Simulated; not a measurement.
Problem. Species: U. Configuration: [Rn] 5f3 6d1 7s2. Calculated with a radial shooting solver on a logarithmic mesh with Libxc functionals: scalar-relativistic Kohn-Sham, PBE, spin-polarised, spherical densities, finite nucleus; open shells are filled with parallel spins first (spin-orbit coupling, left out, can overturn this in heavy ions); Fermi nuclear charge, rms radius 5.8571 fm. Some entries of the table are withheld. Estimate them.

orbital  occ.  eigenvalue (eV)  <r> (bohr)
1s down     1        -115919.4     0.01366
1s up       1        -115919.4     0.01366
2s up       1        -21676.91     0.05733
2s down     1        -21676.89     0.05733
2p up       3        -18023.36     0.05340
2p down     3        -18023.35     0.05340
3s up       1        -5473.489      0.1479
3s down     1        -5473.233      0.1479
3p up       3        -4458.537      0.1521
3p down     3        -4458.271      0.1521
3d up       5        -3574.439      0.1383
3d down     5        -3574.229      0.1383
4s up       1        -1394.642      0.3203
4s down     1        -1394.466      0.3203
4p up       3        -1062.848      0.3449
4p down     3        -1062.702      0.3449
4d up       5        -727.8006      0.3580
4d down     5        -727.6411      0.3580
4f up       7        -372.7117      0.3546
4f down     7        -372.4592      0.3546
5s up       1        -309.9585      0.6678
5s down     1        -309.0769      0.6670
5p up       3        -207.5840      0.7519
5p down     3        -206.3979      0.7506
5d up       5         -99.5052      0.8842
5d down     5         -97.9766      0.8821
6s up       1         -48.4371       1.471
6s down     1         -46.5971       1.475
6p up       3         -23.8488         (1)
6p down     3         -22.2267         (2)
7s up       1          -4.4653       4.008
5f up       3          -3.9900         (3)
7s down     1          -3.8298       4.175
6d up       1          -2.6877       3.193
5f down     0          -2.2535         (4)
6d down     0          -1.7549       3.479

Solution. 
(1) 6p up <r> (bohr): 1.816
(2) 6p down <r> (bohr): 1.828
(3) 5f up <r> (bohr): 1.486
(4) 5f down <r> (bohr): 1.528

The calculation behind this took 0.37 s (wall time) on one thread (processor not recorded).
